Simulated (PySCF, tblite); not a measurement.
Species: C₅H₁₀P₂S.
Structure used (GFN2-xTB), in Å, numbered top down from 1:
```
atom  x, y, z in Å
C1     2.654    0.379    0.270
C2     1.215   -0.018    0.252
C3     0.718   -1.142    0.751
C4    -0.755   -1.375    0.644
P5    -1.311   -0.083   -0.569
P6    -2.873    1.054    0.484
S7    -1.684   -0.715   -2.372
C8     0.232    0.929   -0.377
H9     3.027    0.482   -0.749
H10    2.773    1.341    0.767
H11    3.253   -0.364    0.789
H12    1.328   -1.895    1.226
H13   -0.993   -2.373    0.265
H14   -1.261   -1.240    1.606
H15   -3.109    1.824   -0.652
H16   -3.835    0.116    0.119
H17    0.571    1.289   -1.353
H18    0.041    1.796    0.265
```

Computed, not measured: PBE0/pcSseg-1 in PySCF (dipole) on a GFN2-xTB geometry, gas phase.

Masses are those of the commonest isotopes; rigid-rotor values at the optimised geometry. The values belong to one conformer with, in the numbering `[CH3:1][C:2]1=[CH:3][CH2:4][P@:5]([PH2:6])(=[S:7])[CH2:8]1`, C4–P5–P6–H -177° and -84°, C2–C3–C4–P5 13°, C3–C4–P5–P6 -124°, C4–P5–C8–C2 18°, C1–C2–C8–P5 167°.

Problem. Give the principal moments of inertia and the rotational constants in MHz.

Solution. Ia = 300.40, Ib = 581.49, Ic = 693.13 u·Å²; 505379 MHz·u·Å²/I gives A = 1682, B = 869.1, C = 729.1 MHz.

Problem. What kind of rotor is it?

Solution. An asymmetric top; Ray's κ = -0.706.

Problem. What does the inertial defect say?

Solution. Not planar: Δ = Ic − Ia − Ib = -188.77 u·Å². For a rigid frame Δ = −2 Σ m c², so Σ m c² = 94.39 u·Å² lies off the ab plane: 25.09 from hydrogen and 69.29 from heavier atoms. The atom farthest from that plane is 2.35 Å away.

Problem. Give the other two planar moments, Paa and Pbb, and the rms extents of the mass along the axes.

Solution. Paa = Σ m a² = (Ib + Ic − Ia)/2 = 487.11 and Pbb = Σ m b² = (Ia + Ic − Ib)/2 = 206.02 u·Å². With the mass M = 164.00 u, the rms extents √(P/M) along a, b and c are 1.72, 1.12, 0.76 Å.

Problem. List the rotational levels J(Ka,Kc) to J = 3 (MHz).

Solution. Above 0(0,0):
J = 1: 1(0,1) 1598, 1(1,1) 2411, 1(1,0) 2551
J = 2: 2(0,2) 4778, 2(1,2) 5468, 2(1,1) 5888, 2(2,1) 8328, 2(2,0) 8344
J = 3: 3(0,3) 9508, 3(1,3) 10043, 3(1,2) 10881, 3(2,2) 13122, 3(2,1) 13204, 3(3,1) 17548, 3(3,0) 17549
Those of J = 1 are B + C, A + C and A + B.

Problem. Predict some low-J microwave lines.

Solution. The dipole components are |μa| = 2.23 D, |μb| = 3.11 D, |μc| = 0.18 D. Intensities carry the squares of the components, which stand as 0.51 : 1.00 : 0.00 (a : b : c). Some lines, for components of 0.1 D or more:

```tsv
type	branch	J(Ka,Kc)	MHz	lower level (cm⁻¹)
b	Q	3(1,2) ← 3(0,3)	1373	0.317
b	Q	4(1,3) ← 4(0,4)	1770	0.525
b	Q	4(2,2) ← 4(1,3)	2219	0.584
b	R	1(1,1) ← 0(0,0)	2411	0.000
b	Q	2(2,0) ← 2(1,1)	2456	0.196
a	R	2(1,2) ← 1(1,1)	3056	0.080
b	R	5(2,3) ← 4(3,2)	3998	0.800
c	Q	5(3,3) ← 5(2,3)	4038	0.933
b	Q	3(3,0) ← 3(2,1)	4346	0.440
b	Q	4(3,2) ← 4(2,3)	4469	0.651
a	R	3(0,3) ← 2(0,2)	4730	0.159
a	R	3(2,2) ← 2(2,1)	4795	0.278
a	R	4(1,4) ← 3(1,3)	6083	0.335
c	Q	4(4,1) ← 4(3,1)	6147	0.800
b	Q	4(4,0) ← 4(3,1)	6147	0.800
a	R	5(1,5) ← 4(1,4)	7580	0.538
b	R	3(2,1) ← 2(1,2)	7736	0.182
c	Q	5(5,1) ← 5(4,1)	7914	1.273
b	Q	5(5,1) ← 5(4,2)	7915	1.273
c	R	4(1,3) ← 3(0,3)	8009	0.317
b	R	4(2,3) ← 3(1,2)	8621	0.363
c	R	4(2,2) ← 3(1,2)	8855	0.363
c	R	5(3,3) ← 4(2,3)	12505	0.651
b	R	5(4,2) ← 4(3,1)	14175	0.800
c	R	5(4,1) ← 4(3,1)	14176	0.800
c	R	5(5,1) ← 4(4,1)	15943	1.005
```

Its GFN2-xTB frequencies are all real (lowest 33 cm⁻¹). No vibrational averaging or centrifugal distortion is included, and the geometry carries the error of its method. A rigid rotor knows nothing of internal rotation, which can split or shift real lines.

Hardware: an Arm Neoverse V1 with one thread, on a shared host. Cost: 49 s of wall time. This is the PBE0/pcSseg-1 job that gave the dipole, with the shieldings it also computed.
